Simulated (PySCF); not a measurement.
# Unknown compound

The spectra below were simulated for a compound C₅H₄ClN.

1H NMR (600 MHz, computed): δ 8.79 (d, 2H), 7.41 (d, 2H).

13C{1H} NMR (computed): δ 158.9 (CH), 157.3 (C), 130.1 (CH).

PySCF 2.14 calculation with B97-2/pcSseg-2 with gauge-including orbitals and coordinates at the PBE0-D3(BJ)/def2-TZVP level; no solvent, no relativistic terms, one averaged value for each set of equivalent atoms, one computed conformer.

References, each an isolated molecule treated in the same way: 1H (σref 31.64) and 13C (σref 185.38) against TMS.

Which candidate is it?
A. Clc1cccnc1
B. Clc1ccncc1
C. Clc1ccccn1

## Answers

B. 

The formula gives 4 degrees of unsaturation (1 ring in the answer). 3 carbon signals for 5 carbons: some carbons are equivalent by symmetry or fast rotation. Carbon types of the structure: 1 × C, 4 × CH, which accounts for all hydrogens. δC 158.9: aromatic CH next to a ring nitrogen; the adjacent pyridine-type nitrogen withdraws density from it. δC 157.3: aromatic carbon bearing chlorine. δC 130.1: aromatic CH; the aromatic region. δH 8.79: hydrogen on an aromatic CH next to a ring nitrogen; ring current plus the neighbouring ring nitrogen. δH 7.41: hydrogen on an aromatic CH; aromatic region.

The others: Clc1ccccn1 would give 5 carbon signals, not 3; Clc1cccnc1 would give 5 carbon signals, not 3.

Carbons that carry Cl, above all several Cl atoms, come out too deshielded, partly because spin–orbit coupling is missing. Shifts are as computed. Against solution values, carbons near 30 ppm lie about +3 ppm off and those near 130 ppm about +7 ppm; carbons on Cl a further +5 ppm. Of 1211 compounds with measured shifts, 218 miss one by over three times the rms of a fit or turn the order of signals round; such compounds aren't used in these exercises. No couplings were computed; multiplicities are counted from neighbouring protons, with m where these are inequivalent, close in shift, in a saturated or five-membered ring or joined by F or P, and br s for small geminal =CH2 splittings.

Cost: 3 timed runs behind this (B97-2/pcSseg-2 NMR shielding; inputs of 11 atoms) took 38 to 54 s of wall time each, on one thread of various AMD EPYC and Arm Neoverse processors. The hosts were shared with other jobs, which can slow a run.
